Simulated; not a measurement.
Results of a calculation; reference values are marked as such.
Numerical settings for the hassium ion Hs2+, [Rn] 5f14 6d5 7s1. Level of theory: Dirac Kohn-Sham, PBE, spin-unpolarised, spherical densities, point nucleus; open shells are shared between the two j in proportion to 2j + 1 (a radial shooting solver on a logarithmic mesh with Libxc functionals). The defaults (mesh step 0.008 in ln r, mesh end at 40 bohr or more with all orbitals vanishing there, Anderson mixing 0.5 over 9 steps, residual threshold near 1e-9 with the energy settled to 1e-9 hartree or 1e-11 of itself, here a cap of 69 iterations) give E = -42963.804 hartree and 6d5/2 at -22.100 eV in 14 iterations. Run on one thread of a shared host, so times are rough (Arm Neoverse V1): 0.24 s of CPU time, 0.24 s wall, 14 iterations on 2626 mesh points. Changes against that run (0 stands for a change within the tolerance of the run):

setting                    iterations         converged  E (mhartree)  e(6d5/2) (meV)  CPU (s)
mesh step in ln r 0.02             14               yes      +0.00337               0     0.11
mesh step in ln r 0.005            14               yes             0               0     0.37
mesh step in ln r 0.05             14               yes        +0.875         -0.0361     0.05
mesh end (bohr) 12                 14               yes             0               0     0.23
mesh end (bohr) 1                  14  level above zero     +4.25e+05       +9.29e+05     0.17
residual threshold 0.001            9               yes             0           +1.29     0.19
residual threshold 1e-05           10               yes             0          -0.324      0.2
mixing 0.05                        21               yes             0               0     0.35
linear mixing, mixing 1            69                no     +2.84e+05       -6.43e+05      3.4
linear mixing, mixing 0.2          69                no             0               0     0.81
mixing history 20                  20               yes             0               0     0.29
iteration cap 8                     8                no             0           +1.29     0.15

Settled on a wrong energy, with an occupied level pushed above zero by the early mesh end: mesh end (bohr) 1 (+425 hartree). Apart from these: no run marked as converged misses the energy by more than 1 mhartree. A mesh that ends early acts as a hard wall.
